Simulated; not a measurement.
Reactions of CH3BClF (`FCBCl`).

Isolated molecules relaxed with PBE0-D4/def2-TZVP; ΔE leaves out vibrations. CCSD(T)/CBS is the MP2 limit (def2-TZVPP, def2-QZVPP) plus CCSD(T) − MP2 in def2-TZVPP, frozen cores. This one scheme is used for every species. Elements past krypton have def2 core potentials. For Sb, Sn outer-core shells are correlated without core-valence functions, which leaves a few kJ/mol of doubt a bond. Scalar relativity is left out up to krypton. Each species was taken in one conformer, which may not be the lowest. Close contacts that the SMILES don't draw, and that count in the energies: Al···F 2.14 Å in `FC[BH][AlH2]`.

Question: Order these by ΔE at CCSD(T)/CBS, lowest first. (An estimate is asked.)
A. `FCBCl` + `C=C=[C](F)[SnH3]` → `FC[BH][SnH3]` + `C=C=C(F)Cl`
B. `FCBCl` + `FC[NH][ZnH]` → `Cl[BH][ZnH]` + `FCNCF`
C. `FCBCl` + `[CH2]1[NH][AlH]1` → `FC[N]1[CH2][AlH]1` + `BCl`
D. `FCBCl` + HCl → `ClBCCl` + H–F
E. `FCBCl` + `C[SiH2][AlH][O][SiH3]` → `CB(Cl)CF` + `[SiH3][O][AlH][SiH3]`
F. `FCBCl` + `N[Si]1([AlH2])CO1` → `FC[BH][AlH2]` + `N[Si]1(Cl)CO1`
G. `FCBCl` + `[OH][SbH2]` → `Cl[BH][SbH2]` + `OCF`

Answer: D (-8.5 kcal/mol), E (-5.6 kcal/mol), F (+0.7 kcal/mol), C (+3.8 kcal/mol), G (+7.3 kcal/mol), B (+18.8 kcal/mol), A (+37.0 kcal/mol).

Largest T1 diagnostic: 0.015, for `Cl[BH][ZnH]`.

Wall times of runs on species here (2 to 14 atoms): CCSD(T)/def2-QZVPP single point (3 runs), 0.75 to 6.5 s each on 2 threads; CCSD(T)/def2-TZVPP single point (20 runs), 0.25 s to 7.1 min each on 2 to 4 threads. They ran on various AMD EPYC, Arm Neoverse and Intel Xeon processors (where recorded). Some hosts were shared, so the times are rough. The program was a development build.
